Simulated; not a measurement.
Molecular dynamics of Pt4CS8O

Input:

```yaml
accuracy: low
crystal:
  lattice:
    - [7.14, 0.0, 0.0]
    - [-3.57, 6.183421, 0.0]
    - [0.0, 0.0, 14.9]
  atoms:
    - { symbol: Pt, position: [-0.00188354, 0.00317109, 0.14977502] }
    - { symbol: S, position: [0.33148652, 0.1699196, 0.23225919] }
    - { symbol: S, position: [0.1658285, 0.33558594, 0.06646035] }
    - { symbol: Pt, position: [-0.00200873, 0.50342088, 0.14794687] }
    - { symbol: S, position: [0.32921011, 0.66875008, 0.23118473] }
    - { symbol: S, position: [0.16562069, 0.83854932, 0.06658425] }
    - { symbol: Pt, position: [0.49810164, 0.00330944, 0.14965177] }
    - { symbol: S, position: [0.83266401, 0.17220068, 0.23118139] }
    - { symbol: S, position: [0.66286036, 0.3357917, 0.06658386] }
    - { symbol: Pt, position: [0.49823882, 0.50329351, 0.14977764] }
    - { symbol: S, position: [0.83263208, 0.66877989, 0.23150278] }
    - { symbol: S, position: [0.66487645, 0.8365289, 0.06729965] }
    - { symbol: C, position: [0.63737803, 0.8646237, 0.40699322] }
    - { symbol: O, position: [0.57203768, 0.93011925, 0.46051749] }
basis:
  ecutwfc: 420.0
kpoints:
  mp_grid: { grid: [2, 2, 1] }
hamiltonian:
  xc: pbe
  dispersion: d3bj
scf:
  occupations: { method: fermi_dirac, width: 0.05 }
  lower_state_search: "off"
md:
  timestep: 1
  n_steps: 220
  ensemble: nvt_nose_hoover
  temperature: 1200.0
  initial_velocities: maxwell_boltzmann
  seed: 62764
  nose_hoover: { tau: 50.0, chain_length: 1 }
```

Run as:

```bash
$ dft run input.yaml --threads 2 --pin off --max-ram 5120MiB --backend cpu --events-out ev --progress --plain --runs-dir out
```

It starts from a relaxed structure.

Output, in part (step lines):

```
md step     0: t =     0.00 fs  T =  1200.0 K  F+E_penalty+E_count = -58132.90615216 eV  E_kin = 2.016456 eV  conserved = -58130.88969617 eV  (11 SCF iters)
[... lines left out ...]
```

The steps, from the saved trajectory:

| time (fs) | T (K) | potential energy less start (eV) | conserved less start (meV/atom) |
| --- | --- | --- | --- |
| 0.0 | 1200 | 0.000 | 0.00 |
| 7.0 | 1072 | 0.217 | 0.01 |
| 14.0 | 756 | 0.755 | 0.05 |
| 21.0 | 469 | 1.257 | 0.09 |
| 28.0 | 400 | 1.403 | 0.09 |
| 35.0 | 576 | 1.162 | 0.07 |
| 42.0 | 827 | 0.845 | 0.05 |
| 49.0 | 1007 | 0.699 | 0.04 |
| 56.0 | 1045 | 0.823 | 0.05 |
| 63.0 | 996 | 1.099 | 0.06 |
| 70.0 | 930 | 1.402 | 0.07 |
| 77.0 | 919 | 1.619 | 0.08 |
| 84.0 | 1007 | 1.690 | 0.09 |
| 91.0 | 1177 | 1.667 | 0.11 |
| 98.0 | 1457 | 1.514 | 0.11 |
| 105.0 | 1755 | 1.378 | 0.10 |
| 112.0 | 2047 | 1.261 | 0.08 |
| 119.0 | 2161 | 1.388 | 0.07 |
| 126.0 | 2091 | 1.718 | 0.07 |
| 133.0 | 1872 | 2.188 | 0.10 |
| 140.0 | 1674 | 2.548 | 0.15 |
| 147.0 | 1715 | 2.457 | 0.15 |
| 154.0 | 1861 | 2.136 | 0.13 |
| 161.0 | 2008 | 1.735 | 0.11 |
| 168.0 | 1979 | 1.539 | 0.10 |
| 175.0 | 1886 | 1.377 | 0.08 |
| 182.0 | 1735 | 1.266 | 0.08 |
| 189.0 | 1567 | 1.168 | 0.07 |
| 196.0 | 1367 | 1.136 | 0.06 |
| 203.0 | 1111 | 1.245 | 0.07 |
| 210.0 | 868 | 1.400 | 0.09 |
| 217.0 | 687 | 1.521 | 0.09 |

The run went to its last step. The conserved energy stayed within 0.17 meV per atom of its start (net change 0.074 meV per atom), so the integration is sound. The mean temperature of the second half is 38 % above the set value. A run of 0.22 ps of so small a system gives no equilibrium averages. Limits of this set-up: slab without dipole correction, low accuracy level.

Mean squared displacements from the first frame to the last, about the centre of mass: Pt 0.03 Å², S 0.04 Å², C 18.55 Å², O 18.63 Å².

Last frame:

```xyz
14
Lattice="7.1400 0.0000 0.0000 -3.5700 6.1834 0.0000 0.0000 0.0000 14.9000" Properties=species:S:1:pos:R:3
Pt 0.078 0.100 2.109
S 1.971 0.925 3.475
S -0.012 2.199 1.010
Pt -1.701 3.101 2.240
S 0.050 4.138 3.279
S -1.705 5.163 0.801
Pt 3.590 -0.057 2.111
S 5.388 0.982 3.488
S 3.740 2.026 1.069
Pt 1.833 2.955 2.154
S 3.628 4.060 3.184
S 1.791 5.125 1.005
C -1.637 6.739 8.708
O -2.477 7.278 9.270
```

The run took 17 min on 2 threads of Intel(R) Xeon(R) Platinum 8259CL CPU @ 2.50GHz (Skylake/Cascade Lake) (shared host), peak memory 1.2 GiB.
